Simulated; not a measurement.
Values are calculated unless marked as measured or tabulated.
Task: All-electron atom: the protactinium ion Pa+ in [Rn] 5f2 7s2 (the NIST ground configuration). Level of theory: Dirac Kohn-Sham, LDA (Slater exchange, Perdew-Wang correlation), spin-unpolarised, spherical densities, point nucleus; open shells fill j = l - 1/2 first (a radial shooting solver on a logarithmic mesh with Libxc functionals). Some entries of the table are withheld. Estimate them.

orbital,occ.,eigenvalue (hartree),r(max) (bohr)
1s1/2,2,-4142.278,0.008278
2s1/2,2,-770.6261,0.04936
2p1/2,2,-742.8654,0.03532
2p3/2,4,-609.6919,0.04414
3s1/2,2,-193.9361,0.1393
3p1/2,2,-181.3295,0.1290
3p3/2,4,-150.7388,0.1466
3d3/2,4,-130.6868,0.1127
3d5/2,6,-124.4431,0.1174
4s1/2,2,-49.18965,0.3102
4p1/2,2,-43.53755,0.3062
4p3/2,4,-35.59813,0.3406
4d3/2,4,-26.56911,0.3285
4d5/2,6,-25.10516,0.3384
4f5/2,6,-13.23765,(1)
4f7/2,8,-12.86023,(2)
5s1/2,2,-11.03841,0.6468
5p1/2,2,-8.86286,0.6665
5p3/2,4,-7.00365,0.7390
5d3/2,4,-3.82851,0.8029
5d5/2,6,-3.55513,0.8272
6s1/2,2,-1.94215,1.384
6p1/2,2,-1.31801,1.513
6p3/2,4,-1.01190,1.708
7s1/2,2,-0.36515,(3)
5f5/2,2,(4),1.105
5f7/2,0,(5),1.128

Result: 
(1) 4f5/2 r(max) (bohr): 0.2884
(2) 4f7/2 r(max) (bohr): 0.2927
(3) 7s1/2 r(max) (bohr): 3.354
(4) 5f5/2 eigenvalue (hartree): -0.36212
(5) 5f7/2 eigenvalue (hartree): -0.33575

Cost: the run behind this needed 0.21 s (wall time) on one thread (processor not recorded).
